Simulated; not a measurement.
Reaction (ligand exchange at a Zn–N bond): `C[N](C)[Zn][Br]` + `OCO` → `OC[O][Zn][Br]` + `CNC`

Isolated molecules relaxed with PBE0-D4/def2-TZVP; ΔE leaves out vibrations. CBS: MP2 limit from def2 TZ/QZ plus the TZ coupled-cluster correction, frozen cores. This one scheme is used for every species. Functionals use def2-TZVPP. B3LYP here is the variant with VWN-RPA as its local correlation; programs differ in this. For Br outer-core shells are correlated without core-valence functions, which leaves a few kJ/mol of doubt a bond. Scalar relativity is left out up to krypton. One conformer a species, not always the lowest. Close contacts that the SMILES don't draw, and that count in the energies: Zn···O 2.23 Å in `OC[O][Zn][Br]`.

`C[N](C)[Zn][Br]`:

Cartesian coordinates in Å:
```
C -0.828 0.653 0.844
N 0.124 0.092 -0.078
C -0.065 -1.318 -0.284
Zn 1.415 1.055 -0.888
Br 3.011 2.245 -1.889
H -0.667 1.724 0.986
H -0.763 0.178 1.836
H -1.863 0.521 0.492
H 0.035 -1.885 0.656
H -1.066 -1.541 -0.688
H 0.666 -1.724 -0.987
```

`OCO`:

```xyz
7

O     1.202   -0.052    0.195
C    -0.179   -0.240    0.280
O    -0.886    0.475   -0.689
H     1.492   -0.375   -0.664
H    -0.450    0.068    1.296
H    -0.461   -1.287    0.128
H    -0.717    1.412   -0.548
```

`OC[O][Zn][Br]`:

Cartesian coordinates in Å:
```
O -0.757 -0.603 -0.180
C 0.690 -0.721 -0.342
O 1.236 0.330 0.316
Zn -0.225 1.297 0.862
Br -1.623 2.837 1.682
H -1.221 -0.738 -1.012
H 0.984 -1.684 0.095
H 0.914 -0.717 -1.421
```

`CNC`:

Cartesian coordinates in Å:
```
C -0.445 1.115 0.141
N 0.135 0.087 -0.692
C 0.551 -1.074 0.061
H -0.795 1.943 -0.478
H 0.318 1.508 0.819
H -1.288 0.766 0.762
H -0.524 -0.187 -1.408
H 1.368 -0.798 0.734
H 0.929 -1.842 -0.617
H -0.248 -1.519 0.678
```

```csv
level,ΔE (kJ/mol),difference from CCSD(T)/CBS
r2SCAN-D4,-49.9,1.1
PBE0-D4,-44.5,6.5
B3LYP-D4,-44.2,6.8
ωB97M-V,-49.1,1.9
PBE,-40.0,11.0
B3LYP,-44.8,6.2
SCS-MP2/def2-TZVPP,-45.5,5.5
HF/CBS(def2),-65.9,-14.9
MP2/CBS(def2),-44.4,6.6
CCSD/CBS(def2),-52.4,-1.4
CCSD(T)/CBS,-51.0,0
```

Largest T1 diagnostic among the species: 0.013.

In def2-TZVPP, CCSD(T) changes the Hartree–Fock value by +15.7 kJ/mol (the triples alone add +1.4 kJ/mol) and MP2 changes it by +22.3 kJ/mol. From PBE to PBE0 (25 % exact exchange), in def2-TZVPP and without D4, ΔE moves by −4.9 kJ/mol.

CCSD(T)/CBS has its own doubt, a few kJ/mol and more with outer-core shells, so smaller differences from it don't rank the levels.

Wall times of runs on species here (7 to 11 atoms): PBE0-D4/def2-TZVPP single point (4 runs), 1 to 9 s each on 2 to 4 threads, plus one NVIDIA H100 GPU for one of the runs; r2SCAN-D4/def2-TZVPP single point (4 runs), 1.9 to 11 s each on 2 to 4 threads, plus one NVIDIA H100 GPU for one of the runs; CCSD(T)/def2-TZVPP single point (2 runs), 12 to 26 s each on 2 threads; PBE0-D4/def2-TZVP vibrational analysis (3 runs), 67 s to 6.3 min each on 2 to 4 threads, plus one NVIDIA H100 GPU for one of the runs. They ran on AMD EPYC 7R13 or Arm Neoverse V1 (where recorded). Some hosts and some GPUs were shared, so the times are rough. The program was a development build.
